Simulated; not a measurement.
`N=CBN` + `BC` → `BCBN` + `C=N`  (formal exchange of groups at a B–C bond)

Computed with an electronic-structure code on PBE0-D4/def2-TZVP structures; ΔE is electronic, products minus reactants. CCSD(T)/CBS adds triple-zeta CCSD(T) − MP2 to the extrapolated MP2 energy (def2 sets, frozen cores). This one scheme is used for every species. Functionals use def2-TZVPP. B3LYP here is the variant with VWN-RPA as its local correlation; programs differ in this. HSE06 is defined as in plane-wave codes. Each species was taken in one conformer, which may not be the lowest.

```csv
level,ΔE (kJ/mol),difference from CCSD(T)/CBS
PBE-D4,-10.8,-0.3
BLYP-D4,-6.9,3.6
HSE06-D4,-11.3,-0.8
BHLYP-D4,-7.5,3.0
PBE-QIDH,-12.1,-1.6
revPBE,-8.1,2.4
B3LYP,-5.2,5.3
r2SCANh,-10.6,-0.1
HSE06,-10.1,0.4
CAM-B3LYP,-6.4,4.1
LC-ωPBE,-11.8,-1.3
RPA@PBE/def2-TZVPP,-11.0,-0.5
CCSD/def2-SVP,-12.6,-2.1
HF/def2-TZVPP,-3.7,6.8
SCS-MP2/def2-TZVPP,-10.3,0.2
HF/CBS(def2),-3.7,6.8
CCSD(T)/CBS,-10.5,0
```

Largest T1 diagnostic among the species: 0.013.

Leaving LDA and LC-ωPBE aside and taking each functional with its dispersion term where it has one, the values spread over 5.3 kJ/mol, from PBE-QIDH to BLYP-D4. LDA lies −3.1 kJ/mol from PBE without D4. In def2-TZVPP, CCSD(T) changes the Hartree–Fock value by −7.6 kJ/mol (the triples alone add −0.8 kJ/mol) and MP2 changes it by −9.5 kJ/mol.

CCSD(T)/CBS has its own doubt, a few kJ/mol and more with outer-core shells, so smaller differences from it don't rank the levels.

Wall-clock times of runs on species here (5 to 11 atoms): CCSD(T)/def2-SVP single point (4 runs), 0.6 to 3.8 s each; PBE-D4/def2-TZVPP single point (4 runs), 1.2 to 3.1 s each; LC-wPBE/def2-TZVPP single point (3 runs), 1.5 to 3 s each; PBE0-D4/def2-TZVP vibrational analysis (4 runs), 11 s to 2.4 min each. They ran on 2 threads of Arm Neoverse V1 (where recorded). Some hosts were shared, so the times are rough. The program was a development build.
